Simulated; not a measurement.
Nudged elastic band run: B₂FH₅Si

Input file:

```yaml
crystal:
  periodic: [false, false, false]
  atoms:
    - { symbol: B, position_ang: [-0.75086, 1.295596, -0.70463] }
    - { symbol: Si, position_ang: [0.49184, -0.281169, -0.550432] }
    - { symbol: B, position_ang: [0.198455, -1.026682, 1.29673] }
    - { symbol: F, position_ang: [0.313259, -1.390685, -1.753545] }
    - { symbol: H, position_ang: [-1.684781, 1.328969, -1.465916] }
    - { symbol: H, position_ang: [-0.581051, 2.233157, 0.035659] }
    - { symbol: H, position_ang: [1.912084, 0.238712, -0.622188] }
    - { symbol: H, position_ang: [-0.281304, -2.113046, 1.502859] }
    - { symbol: H, position_ang: [0.470757, -0.331153, 2.244364] }
magnetization:
  spin_polarized: true
basis:
  gaussian: { orbitals: "6-31G*" }
hamiltonian:
  xc: revpbe
  dispersion: d4
neb:
  order_check: false
  images: 7
  f_tol: 0.03
  max_iterations: 60
  final_atoms:
    - { symbol: B, position_ang: [-0.6152603, 1.48324556, -0.90808543] }
    - { symbol: Si, position_ang: [0.31759908, -0.27434119, -0.59094865] }
    - { symbol: B, position_ang: [0.69974119, -0.94164342, 1.16694525] }
    - { symbol: F, position_ang: [0.16525828, -1.30276077, -1.85605475] }
    - { symbol: H, position_ang: [-0.60246275, 2.03203832, -1.97861429] }
    - { symbol: H, position_ang: [-1.07745053, 2.05809044, 0.04333411] }
    - { symbol: H, position_ang: [-0.6084905, -0.93870252, 0.74666819] }
    - { symbol: H, position_ang: [1.08586717, -2.06762354, 1.33423003] }
    - { symbol: H, position_ang: [0.72359737, -0.09460389, 2.02542654] }
  initial_path:
    images:
      - { positions_ang: [[-0.75086, 1.295596, -0.70463], [0.49184, -0.281169, -0.550432], [0.198455, -1.026682, 1.29673], [0.313259, -1.390685, -1.753545], [-1.684781, 1.328969, -1.465916], [-0.581051, 2.233157, 0.035659], [1.912084, 0.238712, -0.622188], [-0.281304, -2.113046, 1.502859], [0.470757, -0.331153, 2.244364]] }
      - { positions_ang: [[-0.75985402, 1.26892659, -0.71692225], [0.45787392, -0.28434624, -0.58782952], [0.25537804, -1.00850455, 1.2499511], [0.1964409, -1.41752637, -1.74652531], [-1.5652099, 1.39501663, -1.55896161], [-0.61339459, 2.19485816, 0.04415813], [1.71950453, 0.20873013, -0.35499023], [-0.16942628, -2.09685797, 1.46455064], [0.56708638, -0.30659736, 2.18947005]] }
      - { positions_ang: [[-0.76884804, 1.24225717, -0.72921451], [0.42390785, -0.28752349, -0.62522704], [0.31230109, -0.99032711, 1.2031722], [0.07962279, -1.44436773, -1.73950563], [-1.4456388, 1.46106425, -1.65200721], [-0.64573817, 2.15655931, 0.05265726], [1.52692507, 0.17874826, -0.08779246], [-0.05754855, -2.08066994, 1.42624229], [0.66341577, -0.28204173, 2.13457609]] }
      - { positions_ang: [[-0.77784206, 1.21558776, -0.74150676], [0.38994177, -0.29070073, -0.66262457], [0.36922413, -0.97214966, 1.15639331], [-0.03719531, -1.4712091, -1.73248594], [-1.3260677, 1.52711188, -1.74505282], [-0.67808176, 2.11826047, 0.06115639], [1.3343456, 0.14876638, 0.17940532], [0.05432917, -2.06448191, 1.38793393], [0.75974515, -0.25748609, 2.07968214]] }
      - { positions_ang: [[-0.78683608, 1.18891835, -0.75379902], [0.3559757, -0.29387797, -0.70002209], [0.42614717, -0.95397222, 1.10961441], [-0.15401342, -1.49805046, -1.72546625], [-1.2064966, 1.59315951, -1.83809842], [-0.71042534, 2.07996162, 0.06965552], [1.14176613, 0.11878451, 0.44660309], [0.1662069, -2.04829389, 1.34962558], [0.85607454, -0.23293046, 2.02478819]] }
      - { positions_ang: [[-0.74394213, 1.26250015, -0.79237062], [0.34638154, -0.28899378, -0.67275373], [0.49454567, -0.95089002, 1.12394712], [-0.07419549, -1.44922804, -1.75811338], [-1.05548814, 1.70287921, -1.87322739], [-0.80218164, 2.07449383, 0.06307517], [0.70420197, -0.14558725, 0.52161936], [0.39612196, -2.0531263, 1.34577669], [0.82295525, -0.19834882, 2.02494778]] }
      - { positions_ang: [[-0.70104819, 1.33608196, -0.83094223], [0.33678739, -0.28410958, -0.64548537], [0.56294418, -0.94780782, 1.13827983], [0.00562243, -1.40040562, -1.7907605], [-0.90447967, 1.81259892, -1.90835635], [-0.89393794, 2.06902603, 0.05649482], [0.26663782, -0.409959, 0.59663564], [0.62603703, -2.05795872, 1.3419278], [0.78983595, -0.16376717, 2.02510736]] }
      - { positions_ang: [[-0.65815425, 1.40966376, -0.86951383], [0.32719323, -0.27922538, -0.61821701], [0.63134268, -0.94472562, 1.15261254], [0.08544036, -1.35158319, -1.82340763], [-0.75347121, 1.92231862, -1.94348532], [-0.98569424, 2.06355824, 0.04991446], [-0.17092634, -0.67433076, 0.67165191], [0.8559521, -2.06279113, 1.33807891], [0.75671666, -0.12918553, 2.02526695]] }
      - { positions_ang: [[-0.6152603, 1.48324556, -0.90808543], [0.31759908, -0.27434119, -0.59094865], [0.69974119, -0.94164342, 1.16694525], [0.16525828, -1.30276077, -1.85605475], [-0.60246275, 2.03203832, -1.97861429], [-1.07745053, 2.05809044, 0.04333411], [-0.6084905, -0.93870252, 0.74666819], [1.08586717, -2.06762354, 1.33423003], [0.72359737, -0.09460389, 2.02542654]] }
```

Run as:

```bash
$ dft run input.yaml --threads 2 --pin off --max-ram 3072MiB --backend cpu --events-out ev --progress --plain --runs-dir out
```

Output, in part (warnings, iteration lines):

```
NEB end point (image 0): max|allowed force component| = 3.533e-3 eV/Å (the criterion of neb.relax_end_points is 1.000e-2)
NEB end point (image 8): max|allowed force component| = 4.261e-3 eV/Å (the criterion of neb.relax_end_points is 1.000e-2)
NEB iter   1: max|band force component| = 1.673e1 eV/Å  barrier→ = 6.4903 eV  barrier← = 6.5729 eV  Δτ_max = 0.1991 Å  (301 SCF iters)
NEB iter   2: max|band force component| = 5.898e0 eV/Å  barrier→ = 3.0080 eV  barrier← = 3.0906 eV  Δτ_max = 0.1967 Å  (247 SCF iters)
NEB iter   3: max|band force component| = 3.004e0 eV/Å  barrier→ = 2.1331 eV  barrier← = 2.2157 eV  Δτ_max = 0.1986 Å  (247 SCF iters)
NEB iter   4: max|band force component| = 1.470e0 eV/Å  barrier→ = 1.8790 eV  barrier← = 1.9616 eV  Δτ_max = 0.2000 Å  (246 SCF iters)
NEB iter   5: max|band force component| = 8.548e-1 eV/Å  barrier→ = 1.7304 eV  barrier← = 1.8130 eV  Δτ_max = 0.2000 Å  (249 SCF iters)
NEB iter   6: max|band force component| = 1.308e0 eV/Å  barrier→ = 1.5124 eV  barrier← = 1.5950 eV  Δτ_max = 0.1022 Å  (239 SCF iters)
NEB iter   7: max|band force component| = 7.225e-1 eV/Å  barrier→ = 1.3702 eV  barrier← = 1.4528 eV  Δτ_max = 0.0996 Å  (227 SCF iters)
NEB iter   8: max|band force component| = 8.309e-1 eV/Å  barrier→ = 1.1792 eV  barrier← = 1.2618 eV  CI = image 5  Δτ_max = 0.1013 Å  (216 SCF iters)
NEB iter   9: max|band force component| = 7.811e-1 eV/Å  barrier→ = 1.1547 eV  barrier← = 1.2373 eV  CI = image 5  Δτ_max = 0.2000 Å  (220 SCF iters)
NEB iter  10: max|band force component| = 6.053e-1 eV/Å  barrier→ = 1.1206 eV  barrier← = 1.2032 eV  CI = image 5  Δτ_max = 0.1929 Å  (220 SCF iters)
NEB iter  11: max|band force component| = 8.071e-1 eV/Å  barrier→ = 1.1009 eV  barrier← = 1.1835 eV  CI = image 5  Δτ_max = 0.1002 Å  (227 SCF iters)
NEB iter  12: max|band force component| = 4.685e-1 eV/Å  barrier→ = 1.1455 eV  barrier← = 1.2281 eV  CI = image 5  Δτ_max = 0.2000 Å  (218 SCF iters)
NEB iter  13: max|band force component| = 4.673e-1 eV/Å  barrier→ = 1.1770 eV  barrier← = 1.2596 eV  CI = image 5  Δτ_max = 0.2000 Å  (228 SCF iters)
NEB iter  14: max|band force component| = 4.616e-1 eV/Å  barrier→ = 1.1098 eV  barrier← = 1.1924 eV  CI = image 5  Δτ_max = 0.2000 Å  (227 SCF iters)
NEB iter  15: max|band force component| = 4.902e-1 eV/Å  barrier→ = 0.9929 eV  barrier← = 1.0755 eV  CI = image 5  Δτ_max = 0.1009 Å  (222 SCF iters)
NEB iter  16: max|band force component| = 5.060e-1 eV/Å  barrier→ = 0.9305 eV  barrier← = 1.0131 eV  CI = image 5  Δτ_max = 0.0503 Å  (223 SCF iters)
NEB iter  17: max|band force component| = 4.760e-1 eV/Å  barrier→ = 0.9111 eV  barrier← = 0.9937 eV  CI = image 5  Δτ_max = 0.0502 Å  (221 SCF iters)
NEB iter  18: max|band force component| = 4.485e-1 eV/Å  barrier→ = 0.8747 eV  barrier← = 0.9573 eV  CI = image 5  Δτ_max = 0.0502 Å  (224 SCF iters)
NEB iter  19: max|band force component| = 3.913e-1 eV/Å  barrier→ = 0.8338 eV  barrier← = 0.9164 eV  CI = image 5  Δτ_max = 0.0502 Å  (217 SCF iters)
NEB iter  20: max|band force component| = 1.597e0 eV/Å  barrier→ = 0.8097 eV  barrier← = 0.8923 eV  CI = image 6  Δτ_max = 0.1017 Å  (213 SCF iters)
NEB iter  21: max|band force component| = 1.301e0 eV/Å  barrier→ = 0.8867 eV  barrier← = 0.9693 eV  CI = image 6  Δτ_max = 0.1997 Å  (223 SCF iters)
NEB iter  22: max|band force component| = 6.693e-1 eV/Å  barrier→ = 0.9711 eV  barrier← = 1.0537 eV  CI = image 5  Δτ_max = 0.2000 Å  (225 SCF iters)
NEB iter  23: max|band force component| = 7.828e-1 eV/Å  barrier→ = 0.9320 eV  barrier← = 1.0146 eV  CI = image 5  Δτ_max = 0.1010 Å  (226 SCF iters)
NEB iter  24: max|band force component| = 6.397e-1 eV/Å  barrier→ = 0.9140 eV  barrier← = 0.9966 eV  CI = image 5  Δτ_max = 0.1003 Å  (222 SCF iters)
NEB iter  25: max|band force component| = 6.102e-1 eV/Å  barrier→ = 0.9172 eV  barrier← = 0.9998 eV  CI = image 5  Δτ_max = 0.1006 Å  (218 SCF iters)
NEB iter  26: max|band force component| = 7.574e-1 eV/Å  barrier→ = 0.9155 eV  barrier← = 0.9981 eV  CI = image 5  Δτ_max = 0.1003 Å  (219 SCF iters)
NEB iter  27: max|band force component| = 6.791e-1 eV/Å  barrier→ = 0.9147 eV  barrier← = 0.9973 eV  CI = image 5  Δτ_max = 0.2000 Å  (213 SCF iters)
NEB iter  28: max|band force component| = 5.521e-1 eV/Å  barrier→ = 0.9144 eV  barrier← = 0.9970 eV  CI = image 5  Δτ_max = 0.2000 Å  (232 SCF iters)
NEB iter  29: max|band force component| = 7.006e-1 eV/Å  barrier→ = 0.9143 eV  barrier← = 0.9969 eV  CI = image 5  Δτ_max = 0.1003 Å  (223 SCF iters)
NEB iter  30: max|band force component| = 5.336e-1 eV/Å  barrier→ = 0.9143 eV  barrier← = 0.9969 eV  CI = image 5  Δτ_max = 0.1006 Å  (208 SCF iters)
NEB iter  31: max|band force component| = 4.119e-1 eV/Å  barrier→ = 0.9143 eV  barrier← = 0.9969 eV  CI = image 5  Δτ_max = 0.1006 Å  (216 SCF iters)
NEB iter  32: max|band force component| = 3.822e-1 eV/Å  barrier→ = 0.9143 eV  barrier← = 0.9969 eV  CI = image 5  Δτ_max = 0.1002 Å  (208 SCF iters)
NEB iter  33: max|band force component| = 4.186e-1 eV/Å  barrier→ = 0.9143 eV  barrier← = 0.9969 eV  CI = image 5  Δτ_max = 0.0501 Å  (203 SCF iters)
NEB iter  34: max|band force component| = 3.250e-1 eV/Å  barrier→ = 0.9143 eV  barrier← = 0.9969 eV  CI = image 5  Δτ_max = 0.0503 Å  (210 SCF iters)
NEB iter  35: max|band force component| = 3.503e-1 eV/Å  barrier→ = 0.9143 eV  barrier← = 0.9969 eV  CI = image 5  Δτ_max = 0.1001 Å  (203 SCF iters)
NEB iter  36: max|band force component| = 4.090e-1 eV/Å  barrier→ = 0.9143 eV  barrier← = 0.9969 eV  CI = image 5  Δτ_max = 0.1993 Å  (199 SCF iters)
NEB iter  37: max|band force component| = 5.103e-1 eV/Å  barrier→ = 0.9143 eV  barrier← = 0.9969 eV  CI = image 5  Δτ_max = 0.1997 Å  (208 SCF iters)
NEB iter  38: max|band force component| = 6.115e-1 eV/Å  barrier→ = 0.9143 eV  barrier← = 0.9969 eV  CI = image 5  Δτ_max = 0.1001 Å  (205 SCF iters)
NEB iter  39: max|band force component| = 6.884e-1 eV/Å  barrier→ = 0.9143 eV  barrier← = 0.9969 eV  CI = image 5  Δτ_max = 0.0501 Å  (205 SCF iters)
NEB iter  40: max|band force component| = 3.656e-1 eV/Å  barrier→ = 0.9143 eV  barrier← = 0.9969 eV  CI = image 5  Δτ_max = 0.1008 Å  (207 SCF iters)
NEB iter  41: max|band force component| = 6.475e-1 eV/Å  barrier→ = 0.9143 eV  barrier← = 0.9969 eV  CI = image 5  Δτ_max = 0.0502 Å  (205 SCF iters)
NEB iter  42: max|band force component| = 4.712e-1 eV/Å  barrier→ = 0.9143 eV  barrier← = 0.9969 eV  CI = image 5  Δτ_max = 0.0501 Å  (204 SCF iters)
NEB iter  43: max|band force component| = 3.341e-1 eV/Å  barrier→ = 0.9143 eV  barrier← = 0.9969 eV  CI = image 5  Δτ_max = 0.1001 Å  (205 SCF iters)
NEB iter  44: max|band force component| = 2.912e-1 eV/Å  barrier→ = 0.9143 eV  barrier← = 0.9969 eV  CI = image 5  Δτ_max = 0.1992 Å  (199 SCF iters)
NEB iter  45: max|band force component| = 3.757e-1 eV/Å  barrier→ = 0.9143 eV  barrier← = 0.9969 eV  CI = image 5  Δτ_max = 0.1993 Å  (207 SCF iters)
NEB iter  46: max|band force component| = 2.264e0 eV/Å  barrier→ = 0.9143 eV  barrier← = 0.9969 eV  CI = image 5  Δτ_max = 0.1003 Å  (211 SCF iters)
NEB iter  47: max|band force component| = 5.510e-1 eV/Å  barrier→ = 0.9143 eV  barrier← = 0.9969 eV  CI = image 5  Δτ_max = 0.1979 Å  (206 SCF iters)
NEB iter  48: max|band force component| = 6.584e-1 eV/Å  barrier→ = 0.9143 eV  barrier← = 0.9969 eV  CI = image 5  Δτ_max = 0.1958 Å  (210 SCF iters)
NEB iter  49: max|band force component| = 1.260e0 eV/Å  barrier→ = 0.9143 eV  barrier← = 0.9969 eV  CI = image 5  Δτ_max = 0.1005 Å  (210 SCF iters)
NEB iter  50: max|band force component| = 7.279e-1 eV/Å  barrier→ = 0.9143 eV  barrier← = 0.9969 eV  CI = image 5  Δτ_max = 0.1996 Å  (208 SCF iters)
NEB iter  51: max|band force component| = 3.668e-1 eV/Å  barrier→ = 0.9143 eV  barrier← = 0.9969 eV  CI = image 5  Δτ_max = 0.1971 Å  (208 SCF iters)
NEB iter  52: max|band force component| = 1.878e-1 eV/Å  barrier→ = 0.9143 eV  barrier← = 0.9969 eV  CI = image 5  Δτ_max = 0.0977 Å  (206 SCF iters)
NEB iter  53: max|band force component| = 9.301e-2 eV/Å  barrier→ = 0.9143 eV  barrier← = 0.9969 eV  CI = image 5  Δτ_max = 0.0434 Å  (203 SCF iters)
NEB iter  54: max|band force component| = 6.379e-2 eV/Å  barrier→ = 0.9143 eV  barrier← = 0.9969 eV  CI = image 5  Δτ_max = 0.1575 Å  (208 SCF iters)
NEB iter  55: max|band force component| = 1.498e-1 eV/Å  barrier→ = 0.9143 eV  barrier← = 0.9969 eV  CI = image 5  Δτ_max = 0.0792 Å  (195 SCF iters)
NEB iter  56: max|band force component| = 1.352e-1 eV/Å  barrier→ = 0.9143 eV  barrier← = 0.9969 eV  CI = image 5  Δτ_max = 0.0787 Å  (191 SCF iters)
NEB iter  57: max|band force component| = 5.249e-1 eV/Å  barrier→ = 0.9143 eV  barrier← = 0.9969 eV  CI = image 5  Δτ_max = 0.0396 Å  (196 SCF iters)
NEB iter  58: max|band force component| = 1.329e-1 eV/Å  barrier→ = 0.9143 eV  barrier← = 0.9969 eV  CI = image 5  Δτ_max = 0.0793 Å  (194 SCF iters)
NEB iter  59: max|band force component| = 1.140e-1 eV/Å  barrier→ = 0.9143 eV  barrier← = 0.9969 eV  CI = image 5  Δτ_max = 0.0792 Å  (189 SCF iters)
NEB iter  60: max|band force component| = 1.069e-1 eV/Å  barrier→ = 0.9143 eV  barrier← = 0.9969 eV  CI = image 5  Δτ_max = 0.0404 Å  (191 SCF iters)
Error: NEB band did not converge after 60 iterations: max|band force component| = 1.07e-1 eV/Å (threshold 3.0e-2); raise `neb.max_iterations` in a new run, which can start from the last band evaluated (`neb.initial_path`, with `crystal.atoms` and `neb.final_atoms` set to its first and last images), …
```

It did not converge within its limit. The band didn't meet its force threshold, so its energies are provisional: the largest band force was still 0.11 eV/Å, and over the last iterations the top stayed at 0.91 eV. Neighbouring images lie up to 3.8 Å apart, so the band is torn or far too coarse. Inner images lie below an end point, which means an intermediate or an end that isn't the lowest structure nearby.

Final band:

```json
{"image": "0", "path coordinate (Å)": "0.00", "energy (kcal/mol)": "0.0"}
{"image": "1", "path coordinate (Å)": "2.47", "energy (kcal/mol)": "-1.2"}
{"image": "2", "path coordinate (Å)": "4.93", "energy (kcal/mol)": "4.7"}
{"image": "3", "path coordinate (Å)": "7.40", "energy (kcal/mol)": "2.9"}
{"image": "4", "path coordinate (Å)": "9.90", "energy (kcal/mol)": "-1.5"}
{"image": "5", "path coordinate (Å)": "12.40", "energy (kcal/mol)": "21.1"}
{"image": "6", "path coordinate (Å)": "16.16", "energy (kcal/mol)": "-3.0"}
{"image": "7", "path coordinate (Å)": "19.91", "energy (kcal/mol)": "1.3"}
{"image": "8", "path coordinate (Å)": "23.67", "energy (kcal/mol)": "-1.9"}
```

Run time: 12 min on 2 threads of Arm Neoverse V1 (shared host), peak memory 0.19 GiB.
